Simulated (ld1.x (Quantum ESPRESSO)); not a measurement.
## Pseudopotential generation for tellurium: PAW, PBE, scalar-relativistic.

Input for ld1.x (Quantum ESPRESSO) 7.5:

```
&input
   title='Te', zed=52., rel=1, dft='PBE', iswitch=3,
   config='[Kr] 4d10 5s2 5p4',
   nld=3, rlderiv=1.65, eminld=-14.0, emaxld=5.0, deld=0.04
 /
 &inputp
   pseudotype=3, lpaw=.true., tm=.true., lloc=-2, rcloc=0.80,
   nlcc=.true., new_core_ps=.true., rcore=1.00,
   which_augfun='BESSEL', rmatch_augfun=1.05,
   file_pseudopw='Te.UPF', file_wfcaegen='ae.wfc', file_wfcncgen='nc.wfc', file_beta='beta', file_chi='chi', file_wfcusgen='us.wfc'
 /
6
4S  1  0   2.00   0.00  1.00  1.10  0.0
5S  2  0   2.00   0.00  1.00  1.10  0.0
4P  2  1   6.00   0.00  1.20  1.50  0.0
5P  3  1   4.00   0.00  1.20  1.50  0.0
4D  3  2  10.00   0.00  1.00  1.05  0.0
4D  3  2   0.00  -1.35  1.00  1.05  0.0
 &test
   configts(1)='4s2 4p6 4d10 5s2 5p4'
 /
```

Command:

```bash
ld1.x < Te.in > Te.out
```

The program printed (shortened: banner, matrices, multipoles, cross overlaps and the repeated all-electron block are left out):

```
Program LD1 v.7.5
     --------------------------- All-electron run ----------------------------

     Te
     scalar relativistic calculation

     atomic number is 52.00
     dft =PBE   lsd =0 sic =0 latt =0  beta=0.20 tr2=1.0E-14
     Exchange-correlation= PBE
                           (   1   4   3   4   0   0   0)
     mesh =1245 r(mesh) =  99.36066 a.u. xmin = -7.00 dx = 0.01250
     1 Ry =  13.60569312 eV, c = 137.03599908

     n l     nl                  e(Ry)          e(Ha)          e(eV)
     1 0     1S 1( 2.00)     -2324.7109     -1162.3555    -31629.3034
     2 0     2S 1( 2.00)      -356.4935      -178.2468     -4850.3414
     2 1     2P 1( 6.00)      -320.0125      -160.0062     -4353.9918
     3 0     3S 1( 2.00)       -70.9437       -35.4718      -965.2379
     3 1     3P 1( 6.00)       -59.0864       -29.5432      -803.9118
     4 0     4S 1( 2.00)       -12.0823        -6.0411      -164.3877
     4 1     4P 1( 6.00)        -8.4089        -4.2045      -114.4091
     3 2     3D 1(10.00)       -41.1631       -20.5816      -560.0531
     4 2     4D 1(10.00)        -3.0615        -1.5307       -41.6533
     5 0     5S 1( 2.00)        -1.1104        -0.5552       -15.1083
     5 1     5P 1( 4.00)        -0.4375        -0.2188        -5.9531

     final scf error:  2.9E-15 reached in  25 iterations

     Etot =  -13588.969734 Ry,   -6794.484867 Ha, -184887.352059 eV

     Ekin =   14238.138353 Ry,    7119.069177 Ha,  193719.741078 eV
     Encl =  -32872.472217 Ry,  -16436.236108 Ha, -447252.769178 eV
     Eh   =    5396.402958 Ry,    2698.201479 Ha,   73421.802621 eV
     Exc  =    -351.038829 Ry,    -175.519414 Ha,   -4776.126579 eV

     normalization and overlap integrals

     s(1S/1S) =  1.000000  <r> =   0.0278  <r2> =    0.0010  r(max) =   0.0178
     s(2S/2S) =  1.000000  <r> =   0.1198  <r2> =    0.0169  r(max) =   0.1014
     s(2P/2P) =  1.000000  <r> =   0.1048  <r2> =    0.0134  r(max) =   0.0810
     s(3S/3S) =  1.000000  <r> =   0.3221  <r2> =    0.1186  r(max) =   0.2934
     s(3P/3P) =  1.000000  <r> =   0.3202  <r2> =    0.1189  r(max) =   0.2861
     s(4S/4S) =  1.000000  <r> =   0.7646  <r2> =    0.6608  r(max) =   0.7038
     s(4P/4P) =  1.000000  <r> =   0.8211  <r2> =    0.7688  r(max) =   0.7399
     s(3D/3D) =  1.000000  <r> =   0.2968  <r2> =    0.1043  r(max) =   0.2372
     s(4D/4D) =  1.000000  <r> =   0.9718  <r2> =    1.1108  r(max) =   0.8076
     s(5S/5S) =  1.000000  <r> =   2.0856  <r2> =    4.9430  r(max) =   1.7972
     s(5P/5P) =  1.000000  <r> =   2.6718  <r2> =    8.2888  r(max) =   2.1679

     ------------------------ End of All-electron run ------------------------

     --------------------- Generating PAW atomic setup --------------------

      Generating local potential from pseudized AE potential:
      Matching radius rcloc =   0.8000
      Enforcing V''(0)=0 (lloc=-2)

      Local pseudo, rcloc= 0.798 Estimated cut-off energy=    48.39 Ry

      Computing core charge for nlcc:

       r > 1.01 : true rho core
      Core charge pseudized with two Bessel functions
      Integrated core pseudo-charge :   0.46
      Wfc-us  4S rcutus= 1.104  Estimated cut-off energy=    44.09 Ry
      Wfc-us  5S rcutus= 1.104  Estimated cut-off energy=    85.87 Ry
      Wfc-us  4P rcutus= 1.490  Estimated cut-off energy=    39.72 Ry
      Wfc-us  5P rcutus= 1.490  Estimated cut-off energy=    74.48 Ry
      Wfc-us  4D rcutus= 1.050  Estimated cut-off energy=   104.39 Ry
      Wfc-us  4D rcutus= 1.050  Estimated cut-off energy=   109.90 Ry

     Required augmentation: BESSEL   radius:    1.050000
     Suggested rho cutoff for augmentation:  87.84 Ry

     Estimated PAW energy = -836.067849 Ryd

     ------------------- End of pseudopotential generation -------------------

     Computing logarithmic derivative in   1.65703
     Computing logarithmic derivative in   1.65703
     Computing the partial wave expansion
     R is outside the sphere for l=    0 j= 0.00
     R is outside the sphere for l=    0 j= 0.00
     R is outside the sphere for l=    1 j= 0.00
     R is outside the sphere for l=    1 j= 0.00
     R is outside the sphere for l=    2 j= 0.00
     R is outside the sphere for l=    2 j= 0.00

     ---------------------- Testing the pseudopotential ----------------------

     Te
     scalar relativistic calculation

     atomic number is 52.00   valence charge is 24.00
     dft = SLA  PW   PBX  PBC   lsd =0 sic =0 latt =0  beta=0.20 tr2=1.0E-14
     mesh =1245 r(mesh) =  99.36066 xmin = -7.00 dx = 0.01250

     n l     nl             e AE (Ry)        e PS (Ry)    De AE-PS (Ry)
     1 0     4S   1( 2.00)      -12.08227      -12.08185       -0.00042
     2 1     4P   1( 6.00)       -8.40892       -8.40856       -0.00036
     3 2     4D   1(10.00)       -3.06146       -3.06123       -0.00023
     2 0     5S   1( 2.00)       -1.11044       -1.11034       -0.00009
     3 1     5P   1( 4.00)       -0.43754       -0.43752       -0.00003

     eps = 5.4E-15  iter =  7

     Etot =  -13588.969734 Ry,   -6794.484867 Ha, -184887.352059 eV
     Etotps =  -836.068114 Ry,    -418.034057 Ha,  -11375.286191 eV

     Ekin =     690.318905 Ry,     345.159453 Ha,    9392.267184 eV
     Encl =   -1616.125457 Ry,    -808.062728 Ha,  -21988.507011 eV
     Ehrt =     440.778269 Ry,     220.389135 Ha,    5997.093869 eV
     Ecxc =    -351.039832 Ry,    -175.519916 Ha,   -4776.140234 eV
     (Ecc =      -0.533175 Ry,      -0.266588 Ha,      -7.254218 eV)

     ---------------------- End of pseudopotential test ----------------------
```

The ghost test of this file was not conclusive. Its overlap operator is not positive definite in a basis up to 400 Ry (lowest eigenvalue p -0.11), so the file is unfit for use: the generalised eigenproblem breaks down once the basis is large enough, and its test numbers describe a broken file.

Generation and configuration tests took about 2.4 s on one core of a shared server CPU.

Transferability test of the new file with ld1.x, input:

```
&input
   title='Te', zed=52., rel=1, dft='PBE', iswitch=2,
   config='[Kr] 4d10 5s2 5p4'
 /
 &test
   file_pseudo='Te.UPF', nconf=8,
   configts(1)='4s2 4p6 4d10 5s2 5p4',
   configts(2)='4s2 4p6 4d10 5s2 5p3',
   configts(3)='4s2 4p6 4d10 5s2 5p2',
   configts(4)='4s2 4p6 4d10 5s2 5p1',
   configts(5)='4s2 4p5 4d10 5s2 5p4',
   configts(6)='4s2 4p6 4d10 5s0 5p6',
   configts(7)='4s2 4p6 4d10 5s2 5p4.3',
   configts(8)='4s2 4p6 4d9 5s2 5p4'
 /
```

```bash
ld1.x < Te.test.in > Te.test.out
```

Pseudopotential blocks of its output, shortened (energy terms left out; the distinct warnings before each block abridged to one line each):

```
     ---------------------- Testing the pseudopotential ----------------------

     n l     nl             e AE (Ry)        e PS (Ry)    De AE-PS (Ry)
     1 0     4S   1( 2.00)      -12.08227      -12.08185       -0.00042
     2 1     4P   1( 6.00)       -8.40892       -8.40856       -0.00036
     3 2     4D   1(10.00)       -3.06146       -3.06123       -0.00023
     2 0     5S   1( 2.00)       -1.11044       -1.11034       -0.00009
     3 1     5P   1( 4.00)       -0.43754       -0.43752       -0.00003

     eps = 5.5E-15  iter =  7

     Etot =  -13588.969734 Ry,   -6794.484867 Ha, -184887.352059 eV
     Etotps =  -836.068114 Ry,    -418.034057 Ha,  -11375.286191 eV

     ---------------------- End of pseudopotential test ----------------------

          ---------------------- Testing the pseudopotential ----------------------

     n l     nl             e AE (Ry)        e PS (Ry)    De AE-PS (Ry)
     1 0     4S   1( 2.00)      -12.74770      -12.74759       -0.00010
     2 1     4P   1( 6.00)       -9.07404       -9.07373       -0.00031
     3 2     4D   1(10.00)       -3.72467       -3.72429       -0.00038
     2 0     5S   1( 2.00)       -1.72300       -1.72295       -0.00005
     3 1     5P   1( 3.00)       -1.00564       -1.00552       -0.00013

     eps = 5.9E-16  iter = 14

     Etot =  -13588.254684 Ry,   -6794.127342 Ha, -184877.623306 eV
     Etotps =  -835.352960 Ry,    -417.676480 Ha,  -11365.556024 eV
     dEtot_ae =       0.715050 Ry
     dEtot_ps =       0.715154 Ry,   Delta E=      -0.000104 Ry

     ---------------------- End of pseudopotential test ----------------------

          ---------------------- Testing the pseudopotential ----------------------

     n l     nl             e AE (Ry)        e PS (Ry)    De AE-PS (Ry)
     1 0     4S   1( 2.00)      -13.51021      -13.51048        0.00027
     2 1     4P   1( 6.00)       -9.83581       -9.83556       -0.00025
     3 2     4D   1(10.00)       -4.48250       -4.48193       -0.00057
     2 0     5S   1( 2.00)       -2.40445       -2.40443       -0.00002
     3 1     5P   1( 2.00)       -1.63930       -1.63903       -0.00026

     eps = 4.1E-15  iter = 15

     Etot =  -13586.937253 Ry,   -6793.468626 Ha, -184859.698745 eV
     Etotps =  -834.035383 Ry,    -417.017691 Ha,  -11347.629468 eV
     dEtot_ae =       2.032481 Ry
     dEtot_ps =       2.032732 Ry,   Delta E=      -0.000251 Ry

     ---------------------- End of pseudopotential test ----------------------

          ---------------------- Testing the pseudopotential ----------------------

     n l     nl             e AE (Ry)        e PS (Ry)    De AE-PS (Ry)
     1 0     4S   1( 2.00)      -14.35215      -14.35291        0.00077
     2 1     4P   1( 6.00)      -10.67646      -10.67642       -0.00004
     3 2     4D   1(10.00)       -5.31680       -5.31623       -0.00057
     2 0     5S   1( 2.00)       -3.13782       -3.13789        0.00007
     3 1     5P   1( 1.00)       -2.32305       -2.32280       -0.00025

     eps = 9.2E-15  iter = 20

     Etot =  -13584.960316 Ry,   -6792.480158 Ha, -184832.801151 eV
     Etotps =  -832.058224 Ry,    -416.029112 Ha,  -11320.728855 eV
     dEtot_ae =       4.009418 Ry
     dEtot_ps =       4.009890 Ry,   Delta E=      -0.000472 Ry

     ---------------------- End of pseudopotential test ----------------------

          Warning: n=2, l=1 expected 0 nodes, found 1
     ---------------------- Testing the pseudopotential ----------------------

     n l     nl             e AE (Ry)        e PS (Ry)    De AE-PS (Ry)
     1 0     4S   1( 2.00)      -13.40108      -13.39143       -0.00965  !
     2 1     4P   1( 5.00)       -9.69548       -9.68827       -0.00721  !
     3 2     4D   1(10.00)       -4.26916       -4.26312       -0.00605  !
     2 0     5S   1( 2.00)       -1.89190       -1.89146       -0.00044
     3 1     5P   1( 4.00)       -1.11628       -1.11611       -0.00017

     eps = 6.9E-16  iter = 28

     Etot =  -13579.935946 Ry,   -6789.967973 Ha, -184764.441105 eV
     Etotps =  -827.032520 Ry,    -413.516260 Ha,  -11252.350664 eV
     dEtot_ae =       9.033788 Ry
     dEtot_ps =       9.035595 Ry,   Delta E=      -0.001806 Ry

     ---------------------- End of pseudopotential test ----------------------

          ---------------------- Testing the pseudopotential ----------------------

     n l     nl             e AE (Ry)        e PS (Ry)    De AE-PS (Ry)
     1 0     4S   1( 2.00)      -12.28593      -12.28438       -0.00154
     2 1     4P   1( 6.00)       -8.61095       -8.61029       -0.00066
     3 2     4D   1(10.00)       -3.25492       -3.25505        0.00013
     2 0     5S   1( 0.00)       -1.21726       -1.21703       -0.00023
     3 1     5P   1( 6.00)       -0.51619       -0.51637        0.00018

     eps = 3.4E-15  iter = 17

     Etot =  -13587.595200 Ry,   -6793.797600 Ha, -184868.650577 eV
     Etotps =  -834.694131 Ry,    -417.347065 Ha,  -11356.592192 eV
     dEtot_ae =       1.374534 Ry
     dEtot_ps =       1.373984 Ry,   Delta E=       0.000550 Ry

     ---------------------- End of pseudopotential test ----------------------

          ---------------------- Testing the pseudopotential ----------------------

     n l     nl             e AE (Ry)        e PS (Ry)    De AE-PS (Ry)
     1 0     4S   1( 2.00)      -11.90613      -11.90564       -0.00050
     2 1     4P   1( 6.00)       -8.23281       -8.23243       -0.00038
     3 2     4D   1(10.00)       -2.88558       -2.88538       -0.00021
     2 0     5S   1( 2.00)       -0.94445       -0.94434       -0.00011
     3 1     5P   1( 4.30)       -0.28375       -0.28374       -0.00001

     eps = 1.4E-16  iter =  9

     Etot =  -13589.077671 Ry,   -6794.538835 Ha, -184888.820609 eV
     Etotps =  -836.176080 Ry,    -418.088040 Ha,  -11376.755146 eV
     dEtot_ae =      -0.107936 Ry
     dEtot_ps =      -0.107966 Ry,   Delta E=       0.000030 Ry

     ---------------------- End of pseudopotential test ----------------------

          ---------------------- Testing the pseudopotential ----------------------

     n l     nl             e AE (Ry)        e PS (Ry)    De AE-PS (Ry)
     1 0     4S   1( 2.00)      -13.31520      -13.30696       -0.00824  !
     2 1     4P   1( 6.00)       -9.61700       -9.61013       -0.00687  !
     3 2     4D   1( 9.00)       -4.20658       -4.20068       -0.00590  !
     2 0     5S   1( 2.00)       -1.88482       -1.88434       -0.00048
     3 1     5P   1( 4.00)       -1.11336       -1.11305       -0.00031

     eps = 4.0E-15  iter = 30

     Etot =  -13585.349634 Ry,   -6792.674817 Ha, -184838.098092 eV
     Etotps =  -832.449792 Ry,    -416.224896 Ha,  -11326.056409 eV
     dEtot_ae =       3.620100 Ry
     dEtot_ps =       3.618322 Ry,   Delta E=       0.001778 Ry

     ---------------------- End of pseudopotential test ----------------------
```
